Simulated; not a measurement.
C₄H₇Ga⁺, that is GaMe2(CCH) with one electron fewer. The state is a doublet with charge 1. Geometry PBE0-D4/def2-SVP, that of the neutral singlet; atoms count from 1.

```tsv
atom	x (Å)	y (Å)	z (Å)
Ga1	0.048	-0.022	-0.032
C2	1.230	1.308	-0.859
H3	1.174	1.232	-1.957
H4	2.280	1.122	-0.580
H5	0.962	2.333	-0.567
C6	0.303	-1.961	-0.190
H7	1.237	-2.261	0.314
H8	0.402	-2.258	-1.246
H9	-0.528	-2.522	0.260
C10	-1.456	0.617	0.997
C11	-2.407	1.026	1.644
H12	-3.245	1.387	2.216
```

(1) Estimate the Mulliken populations from the PBE0/def2-TZVP orbitals of the program.

(2) Where does the spin sit?

(3) And the Mayer bond orders between heavy atoms (over 0.3)?

Results:

(1) 
| atom | charge (e) | spin (α − β) |
| --- | --- | --- |
| Ga1 | 0.56 | 0.04 |
| C2 | -0.46 | 0.26 |
| H3 | 0.20 | 0.00 |
| H4 | 0.20 | 0.00 |
| H5 | 0.21 | 0.01 |
| C6 | -0.46 | 0.26 |
| H7 | 0.20 | 0.00 |
| H8 | 0.20 | 0.00 |
| H9 | 0.21 | 0.01 |
| C10 | -0.13 | 0.11 |
| C11 | 0.01 | 0.32 |
| H12 | 0.25 | -0.01 |
Mulliken values depend strongly on the basis.

(2) Summed by element: Ga 0.04, C 0.96, H 0.00, of 1 unpaired in all. Largest on single atoms: C11 0.32, C2 0.26, C6 0.26.

(3) Ga1–C2 0.87 (1.96 Å); Ga1–C6 0.87 (1.96 Å); Ga1–C10 1.02 (1.93 Å); C10–C11 2.34 (1.22 Å).
